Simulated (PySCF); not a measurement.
C$_{2}$H$_{7}$ClGeO$_{3}$ (SMILES C[O][Ge]([OH])([Cl])[O]C), singlet, geometry from GFN2-xTB; CASSCF(4,3)/STO-3G run with PySCF.

This input is right and runs as meant.

Here is a job for PySCF.
```python
from pyscf import gto, scf, mcscf
import numpy

mol = gto.Mole()
mol.atom = '''
    C    -1.803656   -1.948256    0.288892
    O    -0.952140   -1.019574    0.937061
    Ge    0.052977    0.207029    0.157402
    O     0.674515    1.122727    1.483847
    Cl   -1.033235    1.348396   -1.199672
    O     1.379497   -0.421696   -0.788482
    C     2.547437   -1.045532   -0.272720
    H    -2.555485   -1.440319   -0.317765
    H    -2.296509   -2.512594    1.081385
    H    -1.237596   -2.631761   -0.346281
    H     0.119853    1.167055    2.262161
    H     3.051808   -0.403533    0.450234
    H     3.200325   -1.215333   -1.129422
    H     2.309673   -2.000096    0.200793
'''
mol.basis = 'sto-3g'
mol.charge = 0
mol.spin = 0
mol.verbose = 3
mol.build()

mf = scf.RHF(mol)
mf.kernel()
mc = mcscf.CASSCF(mf, 3, 4)
mc.fix_spin_(ss=0.0)
mc.kernel()
occ = numpy.linalg.eigvalsh(mc.fcisolver.make_rdm1(mc.ci, mc.ncas, mc.nelecas))[::-1]
ss = mc.fcisolver.spin_square(mc.ci, mc.ncas, mc.nelecas)[0]
print('natural occupations', occ.round(4), ' <S^2>', round(ss, 4))
```

It converges to -2806.87491 Eh.

Edit:
```diff
 mf.kernel()
-mc = mcscf.CASSCF(mf, 3, 4)
+mc = mcscf.CASSCF(mf, 60, 4)
 mc.fix_spin_(ss=0.0)
```

Question: Predict the outcome of the edited job.

Answer: The active space reaches past the basis. The run stops with an error: `AssertionError`.

Edit:
```diff
 mf.kernel()
-mc = mcscf.CASSCF(mf, 3, 4)
+mc = mcscf.CASSCF(mf, 4, 3)
 mc.fix_spin_(ss=0.0)
```

Question: What does the program do after this edit?

Answer: The numbers of orbitals and electrons are swapped; PySCF takes orbitals first. The run stops with an error: `AssertionError`.
